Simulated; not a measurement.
C₂₁H₁₅O₆Rh⁺, that is Rh(trop)3 with one electron fewer. Total charge 1; doublet. Geometry r2SCAN-D4/def2-SVP, that of the neutral singlet; atoms count from 1.

```xyz
43

Rh   -0.003    0.002    0.001
O     0.828   -0.185    1.815
C     1.167    0.942    2.342
C     1.755    0.921    3.628
C     2.224    1.959    4.429
C     2.243    3.337    4.190
C     1.777    3.996    3.047
C     1.195    3.477    1.894
C     0.898    2.143    1.531
O     0.339    1.940    0.386
H     1.843   -0.095    4.026
H     2.639    1.640    5.392
H     2.668    3.965    4.978
H     1.884    5.086    3.054
H     0.903    4.192    1.117
O    -0.396   -1.949   -0.243
C    -1.531   -2.308    0.254
C    -1.911   -3.663    0.121
C    -3.049   -4.334    0.560
C    -4.158   -3.852    1.263
C    -4.371   -2.538    1.694
C    -3.570   -1.409    1.542
C    -2.315   -1.248    0.912
O    -1.791   -0.069    0.905
H    -1.161   -4.252   -0.418
H    -3.074   -5.402    0.313
H    -4.941   -4.579    1.502
H    -5.308   -2.364    2.234
H    -3.945   -0.472    1.966
O     1.727   -0.015   -1.012
C     1.579    0.157   -2.282
C     2.741    0.174   -3.087
C     2.890    0.325   -4.463
C     1.921    0.510   -5.454
C     0.537    0.587   -5.269
C    -0.212    0.503   -4.098
C     0.192    0.321   -2.756
O    -0.724    0.290   -1.848
H     3.654    0.040   -2.497
H     3.927    0.294   -4.815
H     2.284    0.605   -6.482
H    -0.054    0.735   -6.179
H    -1.300    0.592   -4.194
```

In the def2 sets Rh takes a core potential; there is no spin–orbit coupling. Single mean-field runs in def2-TZVP are fitted with def2-universal-jkfit.

Question: Estimate the Mulliken populations of the heavy atoms from the PBE0/def2-TZVP orbitals of the program.

Answer: 
| atom | charge (e) | spin (α − β) | d electrons |
| --- | --- | --- | --- |
| Rh1 | 0.70 | 0.27 | 7.19 |
| O2 | -0.37 | 0.11 | – |
| C3 | 0.37 | -0.03 | – |
| C4 | -0.21 | 0.11 | – |
| C5 | -0.06 | -0.08 | – |
| C6 | -0.11 | 0.15 | – |
| C7 | -0.06 | -0.08 | – |
| C8 | -0.21 | 0.11 | – |
| C9 | 0.37 | -0.03 | – |
| O10 | -0.37 | 0.11 | – |
| O16 | -0.40 | 0.04 | – |
| C17 | 0.37 | 0.00 | – |
| C18 | -0.23 | 0.03 | – |
| C19 | -0.05 | -0.02 | – |
| C20 | -0.13 | 0.06 | – |
| C21 | -0.05 | -0.03 | – |
| C22 | -0.22 | 0.05 | – |
| C23 | 0.37 | -0.01 | – |
| O24 | -0.40 | 0.07 | – |
| O30 | -0.40 | 0.07 | – |
| C31 | 0.37 | -0.02 | – |
| C32 | -0.22 | 0.05 | – |
| C33 | -0.05 | -0.03 | – |
| C34 | -0.13 | 0.06 | – |
| C35 | -0.05 | -0.03 | – |
| C36 | -0.23 | 0.04 | – |
| C37 | 0.37 | 0.00 | – |
| O38 | -0.40 | 0.04 | – |
Mulliken values depend strongly on the basis.

Question: Where does the spin sit?

Answer: Summed by element: Rh 0.27, O 0.44, C 0.31, H -0.02, of 1 unpaired in all. Largest on single atoms: Rh1 0.27, C6 0.15, C8 0.11.

Question: And the Mayer bond orders between heavy atoms (over 0.3)?

Answer: Rh1–O2 0.58 (2.01 Å); Rh1–O10 0.58 (2.01 Å); Rh1–O16 0.60 (2.00 Å); Rh1–O24 0.60 (2.01 Å); Rh1–O30 0.60 (2.00 Å); Rh1–O38 0.59 (2.01 Å); O2–C3 1.19 (1.29 Å); C3–C4 1.36 (1.41 Å); C3–C9 1.08 (1.47 Å); C4–C5 1.47 (1.39 Å); C5–C6 1.40 (1.40 Å); C6–C7 1.40 (1.40 Å); C7–C8 1.47 (1.39 Å); C8–C9 1.36 (1.41 Å); C9–O10 1.19 (1.29 Å); O16–C17 1.17 (1.29 Å); C17–C18 1.37 (1.41 Å); C17–C23 1.09 (1.47 Å); C18–C19 1.47 (1.39 Å); C19–C20 1.41 (1.40 Å); C20–C21 1.42 (1.40 Å); C21–C22 1.46 (1.39 Å); C22–C23 1.39 (1.41 Å); C23–O24 1.15 (1.29 Å); O30–C31 1.15 (1.29 Å); C31–C32 1.39 (1.41 Å); C31–C37 1.09 (1.47 Å); C32–C33 1.46 (1.39 Å); C33–C34 1.42 (1.40 Å); C34–C35 1.41 (1.40 Å); C35–C36 1.47 (1.39 Å); C36–C37 1.37 (1.41 Å); C37–O38 1.17 (1.29 Å).
